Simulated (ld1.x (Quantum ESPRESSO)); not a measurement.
## Building the PAW potential for cobalt (Co) (PBEsol, non-relativistic).

cobalt (Co), PAW, made with ld1.x (Quantum ESPRESSO) 7.5 (PBEsol, non-relativistic). Core [Ne], reference 3s2 3p6 3d7.5 4s1.5 4p0. Waves: 3s (bound): rcut 1.05, rcutus 1.15 bohr; 4s (bound): rcut 1.05, rcutus 1.15 bohr; 3p (bound): rcut 1.15, rcutus 1.20 bohr; 4p (bound, empty): rcut 1.15, rcutus 1.20 bohr; 3d (bound): rcut 1.80, rcutus 2.05 bohr; 3d channel at -0.15 Ry: rcut 1.80, rcutus 2.05 bohr. Local part: all-electron potential smoothed inside 2.00 bohr (lloc = -1). Core correction: Bessel-smoothed model core inside 0.70 bohr. Augmentation charge: BESSEL, radius 0.90 bohr.

Does the generator finish with these settings?

Yes, a potential is produced and its reference levels are reproduced.

Estimate the cutoffs (Ry, on a coarse ladder) from which the occupation-weighted sum of valence levels, in a spherical-Bessel basis at the reference potential, stays within 10 and 1 mRy of its value at 400 Ry.

60 Ry and 110 Ry.

Does the potential have ghost states?

No extra level below or beside the all-electron valence levels (s, p, d, f tested).

Is the overlap operator S = 1 + Σ q|β⟩⟨β| positive definite (Bessel basis up to 400 Ry)?

Yes: its lowest eigenvalue is 0.32 (s channel).

Which valence shell sets the plane-wave cutoff?

3p: its level needs 80 Ry to come within 1 mRy, against 55 Ry for 4s.

Tests: 3s2 3p6 3d7 4s2 4p0; 3s2 3p6 3d7 4s1 4p0; 3s2 3p6 3d7 4s0 4p0; 3s2 3p6 3d5 4s0 4p0; 3s2 3p6 3d7 4s1 4p1; 3s2 3p6 3d6 4s2 4p1; 3s2 3p6 3d6 4s0 4p0. Which has the largest error in its energy relative to the reference configuration, and how large is it?

3s2 3p6 3d5 4s0 4p0, with -204 meV (all-electron minus pseudo) on +118.20 eV.

Timing: the calculation behind this took 1.7 s of wall time on one thread (processor not recorded).
